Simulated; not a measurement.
Reaction (formal exchange of groups at the Si–N bond): `CN[SiH](N)N` + `FCN[SiH3]` → `N[SiH](N)N[SiH3]` + `CNCF`

Isolated molecules relaxed with PBE0-D4/def2-TZVP; ΔE leaves out vibrations. CCSD(T)/CBS is the MP2 limit (def2-TZVPP, def2-QZVPP) plus CCSD(T) − MP2 in def2-TZVPP, frozen cores. DFT in def2-TZVPP. One conformer a species, not always the lowest.

```
         level  ΔE (kJ/mol)
           PBE        -24.7
MP2/def2-QZVPP        -28.3
```

Question: What does CCSD(T)/CBS give? (Estimate.)

Answer: Computed: -28.0 kJ/mol. The listed levels differ from it by 3.3, -0.3 kJ/mol.

Largest T1 diagnostic among the species: 0.011.

CCSD(T)/CBS has its own doubt, a few kJ/mol and more with outer-core shells, so smaller differences from it don't rank the levels.

Wall times of runs on species here: CCSD(T)/def2-TZVPP single point (4 runs), 72 s to 17 min each. They ran on 2 to 4 threads of AMD EPYC 7B13 or Arm Neoverse V1. Shared hosts; development build.
